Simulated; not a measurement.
Reaction (formal exchange of groups at the Al–O bond): `N=C[O][AlH2]` + `CB[SiH2]C` → `C[SiH2][B](C)[AlH2]` + `N=CO`

Isolated molecules relaxed with PBE0-D4/def2-TZVP; ΔE leaves out vibrations. CCSD(T)/CBS adds triple-zeta CCSD(T) − MP2 to the extrapolated MP2 energy (def2 sets, frozen cores). This one scheme is used for every species. Functionals use def2-TZVPP. B3LYP here is the variant with VWN-RPA as its local correlation; programs differ in this. Each species was taken in one conformer, which may not be the lowest.

| level | ΔE (kcal/mol) | difference from CCSD(T)/CBS |
| --- | --- | --- |
| r2SCAN-D4 | 34.0 | -1.2 |
| ωB97X-V | 34.8 | -0.4 |
| ωB97M-V | 35.3 | 0.1 |
| B2PLYP | 37.1 | 1.9 |
| PBE | 30.3 | -4.9 |
| r2SCAN | 34.2 | -1.0 |
| PBE0 | 31.6 | -3.6 |
| B3LYP | 36.3 | 1.1 |
| MP2/def2-TZVPP | 37.2 | 2.0 |
| SCS-MP2/def2-TZVPP | 37.9 | 2.7 |
| CCSD/def2-TZVPP | 36.0 | 0.8 |
| CCSD(T)/def2-TZVPP | 35.3 | 0.1 |
| MP2/def2-QZVPP | 37.3 | 2.1 |
| SCS-MP2/def2-QZVPP | 37.9 | 2.7 |
| HF/CBS(def2) | 40.5 | 5.3 |
| CCSD/CBS(def2) | 35.9 | 0.7 |
| CCSD(T)/CBS | 35.2 | 0 |

Largest T1 diagnostic among the species: 0.015.

The D4 term adds −0.8 kcal/mol with B3LYP and −0.5 kcal/mol with PBE0; it sums over pairs of atoms, weighted by their polarisabilities, and B3LYP, whose exchange is more repulsive, gets the larger term. In def2-TZVPP, CCSD(T) changes the Hartree–Fock value by −4.7 kcal/mol (the triples alone add −0.7 kcal/mol) and MP2 changes it by −2.8 kcal/mol.

CCSD(T)/CBS has its own doubt, a few kJ/mol and more with outer-core shells, so smaller differences from it don't rank the levels.

Wall-clock times of runs on species here (6 to 15 atoms): PBE0-D4/def2-TZVPP single point (4 runs), 0.85 to 4.5 s each on 2 to 4 threads; wB97X-V/def2-TZVPP single point (4 runs), 2.7 to 13 s each on 2 to 4 threads; PBE0-D4/def2-TZVP relaxation (4 runs), 8 s to 1.9 min each on 2 to 4 threads; CCSD(T)/def2-QZVPP single point, 9.2 min on 2 threads. They ran on Arm Neoverse V1 or Arm Neoverse V2. The hosts were shared with other jobs. The program was a development build.
